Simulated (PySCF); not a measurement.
bifluoride (F2H), SMILES F.[F-] (of its parts, which are bonded in the computed structure), charge -1, multiplicity 1.

Geometry optimised at B3LYP-D3(BJ)/def2-TZVPD.

Calculation: PBE/def2-TZVPD in PySCF.

Gas-phase values at a fixed geometry.

The total energy comes out as -200.27373 hartree and the point group is D∞h. The highest occupied level is -1.01 eV and the lowest empty level is 5.42 eV. The orbital gap is 6.44 eV. The dipole moment about the centre of nuclear charge comes out as 0.00 D, the mean static polarisability comes out as 18.2 bohr³ (2.70 Å³) and the polarisability, principal values is 15.8, 15.8, 23.0 bohr³.
